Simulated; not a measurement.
Ideal-gas functions of `S[SiH]1CN1` at 800 K and 1 bar, from a frequency run at PBE0-D4/def2-TZVP.

Molar mass 91.21 g/mol, point group C1 (symmetry number 1), electronic degeneracy 1, moments of inertia 38.613, 199.56, 201.332 u Å². Harmonic wavenumbers (cm⁻¹, unscaled): 172, 190, 252, 445, 488, 618, 661, 738, 777, 792, 856, 999, 1046, 1104, 1216, 1467, 2255, 2710, 3083, 3158, 3625.

Use S(trans) = R[1.5 ln M + 2.5 ln T − 1.1517]; rotational temperatures θ = 24.2544 K / I; S(rot) = R[ln(√π/σ · √(T³/θAθBθC)) + 1.5]; for each mode x = 1.438777 ν̃/T, S = R[x/(eˣ − 1) − ln(1 − e⁻ˣ)] and H = RT x/(eˣ − 1); 1 cm⁻¹ = 0.0119627 kJ/mol; R = 8.31446 J/(mol·K).

Problem. By hand: the entropy, in J/(mol·K).

Solution. Translation 185.7. Rotation: θ = 0.6281, 0.1215, 0.1205 K, giving 120.1. Vibration, mode by mode: 18.10, 17.28, 14.97, 10.38, 9.66, 7.85, 7.35, 6.55, 6.18, 6.04, 5.50, 4.48, 4.19, 3.86, 3.29, 2.31, 0.74, 0.38, 0.21, 0.19, 0.09, in all 129.6. Electronic 0.0. Sum 435.4 J/(mol·K).

Problem. By hand: H − E and G − E in kJ/mol, counted from the electronic energy.

Solution. Zero-point energy ½ × 26652 × 0.0119627 = 159.4; thermal vibration 55.1; translation, rotation and pV give 4 RT = 26.6. H − E = 241.1 kJ/mol, and G − E = 241.1 − 800 × 435.4/1000 = -107.2 kJ/mol.

Vibration gives 30 % of the entropy. The sum counts one conformer and one mirror image; others add a mixing term.

Wall times of runs on this molecule (9 atoms): PBE0-D4/def2-TZVP relaxation, 41 s; PBE0-D4/def2-TZVP vibrational analysis, 3.2 min. They ran on 2 threads of Intel Xeon Platinum 8259CL. The hosts were shared, and the program was a development build.
